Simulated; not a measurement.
# Which is lower?

The two ends of one reaction step of CH$_{6}$AlClO, closed shell (PBE0-D4/def2-TZVP).

A:

```tsv
atom	x (Å)	y (Å)	z (Å)
Al1	-0.3680	-0.4585	0.3667
H2	-0.1541	-2.0112	0.6487
C3	-0.6996	0.2632	-1.4089
Cl4	-1.2730	0.6300	2.0012
H5	2.0188	-0.5694	1.2019
O6	1.4723	0.1593	0.8847
H7	-0.0230	-0.1663	-2.1544
H8	-0.5818	1.3504	-1.4352
H9	-1.7205	0.0428	-1.7364
H10	1.3288	0.7596	1.6317
```

B:

Al1  (-0.031, 0.464, 0.478)
H2  (0.022, -1.994, 0.827)
C3  (-0.603, 0.317, -1.360)
Cl4  (-1.428, 0.443, 2.060)
H5  (0.730, -1.869, 0.606)
O6  (1.585, 0.800, 0.850)
H7  (0.231, 0.048, -2.013)
H8  (-1.007, 1.270, -1.716)
H9  (-1.392, -0.430, -1.474)
H10  (1.892, 0.952, 1.742)
(Å)

Computed with an electronic-structure code (basis: def2-TZVPP); correlated methods freeze the cores. B3LYP uses VWN-RPA correlation.

**Question.** Which structure is lower at CCSD(T), and by how much? (Judge from chemistry; the value comes from the calculation.)

**Answer.** Computed: B, by 8.42 kcal/mol (electronic energy, against the other). By their contacts, A is CH₆AlClO ([CH3][AlH]([OH2])[Cl]) and B is a complex of CH₄AlClO ([CH3][Al]([OH])[Cl]) + H₂.

All methods give the same order:

```json
{"method": "SPW92", "E(B) − E(A) (kcal/mol)": "-4.94"}
{"method": "PBE-D4", "E(B) − E(A) (kcal/mol)": "-8.62"}
{"method": "BLYP-D4", "E(B) − E(A) (kcal/mol)": "-11.21"}
{"method": "r2SCAN-D4", "E(B) − E(A) (kcal/mol)": "-9.07"}
{"method": "B97M-V", "E(B) − E(A) (kcal/mol)": "-5.92"}
{"method": "PBE0-D4", "E(B) − E(A) (kcal/mol)": "-7.03"}
{"method": "B3LYP-D4", "E(B) − E(A) (kcal/mol)": "-9.61"}
{"method": "r2SCAN0-D4", "E(B) − E(A) (kcal/mol)": "-7.75"}
{"method": "BHLYP-D4", "E(B) − E(A) (kcal/mol)": "-7.90"}
{"method": "CAM-B3LYP-D4", "E(B) − E(A) (kcal/mol)": "-8.43"}
{"method": "wB97X-V", "E(B) − E(A) (kcal/mol)": "-7.77"}
{"method": "wB97M-V", "E(B) − E(A) (kcal/mol)": "-8.15"}
{"method": "B2PLYP", "E(B) − E(A) (kcal/mol)": "-9.66"}
{"method": "PBE-QIDH", "E(B) − E(A) (kcal/mol)": "-7.23"}
{"method": "RPA on PBE", "E(B) − E(A) (kcal/mol)": "-8.42"}
{"method": "HF", "E(B) − E(A) (kcal/mol)": "-6.98"}
{"method": "MP2", "E(B) − E(A) (kcal/mol)": "-9.85"}
{"method": "CCSD", "E(B) − E(A) (kcal/mol)": "-8.04"}
{"method": "CCSD(T)", "E(B) − E(A) (kcal/mol)": "-8.42"}
```

The T1 diagnostic stays at or below 0.010.

Labels in which every atom is bracketed show which atoms are joined, not bond orders.

For scale, one of the runs: CCSD(T)/def2-TZVPP, 230 basis functions, launched by `dft run in.yaml --threads 4 --pin off --events-out ev --progress --plain --max-ram 9574MiB`. The run took 97 s on 4 CPU threads of an Intel Xeon (shared host), with 3.8 GiB of host memory at its peak.
